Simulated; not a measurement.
Values are calculated unless marked as measured or tabulated.
Pt22+, configuration [Kr] 4d10 4f10. Level of theory: Dirac Kohn-Sham, BP86, spin-unpolarised, spherical densities, point nucleus; open shells are shared between the two j in proportion to 2j + 1 (a radial shooting solver on a logarithmic mesh with Libxc functionals).

Normalised radial functions P(r) = r R(r) (large component), r in bohr:

| r | 4s1/2 | 4p1/2 |
|---|---|---|
| 0.0006419 | 0.1308 | 0.0140 |
| 0.0008225 | 0.1577 | 0.0178 |
| 0.001054 | 0.1893 | 0.0229 |
| 0.001351 | 0.2259 | 0.0297 |
| 0.001731 | 0.2673 | 0.0388 |
| 0.0022 | 0.3114 | 0.0507 |
| 0.00282 | 0.3596 | 0.0675 |
| 0.003613 | 0.4076 | 0.0905 |
| 0.00463 | 0.4504 | 0.1221 |
| 0.005934 | 0.4802 | 0.1652 |
| 0.007604 | 0.4860 | 0.2229 |
| 0.009744 | 0.4536 | 0.2984 |
| 0.01249 | 0.3671 | 0.3930 |
| 0.016 | 0.2127 | 0.5039 |
| 0.02034 | -0.0048 | 0.6161 |
| 0.02607 | -0.2821 | 0.7130 |
| 0.0334 | -0.5597 | 0.7484 |
| 0.0428 | -0.7414 | 0.6644 |
| 0.05485 | -0.7048 | 0.4050 |
| 0.07029 | -0.3598 | -0.0424 |
| 0.09007 | 0.2531 | -0.5891 |
| 0.1154 | 0.8799 | -1.0111 |
| 0.1479 | 1.1020 | -1.0086 |
| 0.188 | 0.6292 | -0.4320 |
| 0.241 | -0.4484 | 0.5911 |
| 0.3088 | -1.5013 | 1.5206 |
| 0.3957 | -1.8645 | 1.8246 |
| 0.5071 | -1.4478 | 1.4366 |
| 0.6498 | -0.7452 | 0.7731 |
| 0.8327 | -0.2460 | 0.2744 |
| 1.067 | -0.0478 | 0.0591 |
| 1.367 | -0.0048 | 0.0068 |

4s1/2: eigenvalue -1269.9 eV, 3 radial nodes at r = 0.0202, 0.0820, 0.219 bohr, <r> = 0.408 bohr, 90 % of the charge inside 0.583 bohr. 4p1/2: eigenvalue -1160.4 eV, 2 radial nodes at r = 0.0689, 0.210 bohr, <r> = 0.409 bohr, 90 % of the charge inside 0.592 bohr.

The calculation behind this took 0.16 s (wall time) on one thread (processor not recorded).
